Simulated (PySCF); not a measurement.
Cartesian coordinates in Å; atom numbers follow the order of the lines, from 1:
```xyz
16

C    -1.5225   -2.3406    0.3030
O    -1.4814   -0.9453    0.1693
Ga    0.0043   -0.0031   -0.0050
O    -0.0838    1.7565   -0.1545
C    -1.2815    2.4868   -0.1504
O     1.5766   -0.8121   -0.0099
C     2.7998   -0.1414   -0.1585
H    -0.5243   -2.8024    0.4075
H    -2.1149   -2.6138    1.1939
H    -2.0133   -2.7972   -0.5751
H    -1.4122    3.0124   -1.1131
H    -2.1773    1.8619    0.0156
H    -1.2531    3.2524    0.6449
H     3.4654   -0.3795    0.6898
H     3.3071   -0.4722   -1.0823
H     2.6960    0.9574   -0.2069
```

Geometry: PBE0-D3(BJ)/def2-SVP; GIAO shifts from PySCF 2.14, gas phase, non-relativistic, averaged over equivalent atoms.

At PBE0/pcSseg-1 (188 basis functions, 26 s wall time on 1 thread of an Arm Neoverse V1, shared host):
| atoms | δ (ppm) |
| --- | --- |
| C1/C5/C7 | 56.9 |
| O2/O4/O6 | 20.3 |
| Ga3 | 182.2 |
| H8/H9/H10/H11/H12/H13/H14/H15/H16 | 3.88 |

References, each an isolated molecule treated in the same way: TMS for ¹³C (184.41 ppm), ¹H (31.27 ppm); ¹⁷O (334.56 ppm) vs H2O; ⁷¹Ga (1710.18 ppm) against GaH4-.

Q: Estimate the result of repeating the calculation with wB97X-D/pcSseg-1.

A: 
```tsv
atoms	δ at wB97X-D/pcSseg-1	change
C1/C5/C7	56.9	+0.0
O2/O4/O6	14.1	-6.2
Ga3	193.6	+11.4
H8/H9/H10/H11/H12/H13/H14/H15/H16	3.84	-0.04
```

Chemical shifts δ = σref − σ; ¹³C (σ = 184.54 ppm) and ¹H (σ = 31.38 ppm) against TMS; H2O for ¹⁷O (σ = 333.19 ppm); GaH4- for ⁷¹Ga (σ = 1714.23 ppm), all at this level.

The largest change is at Ga3 (Ga bonded to 3 O). Cost: 188 basis functions, 32 s wall time on 1 thread of an Arm Neoverse V1, shared host.

Relativistic effects, spin–orbit coupling among them, are left out; they matter for Ga and for the light atoms bonded to it. Experimental scales use liquid or dissolved standards, which lie at an offset from isolated H2O (liquid H2O: subtract about 36 ppm).
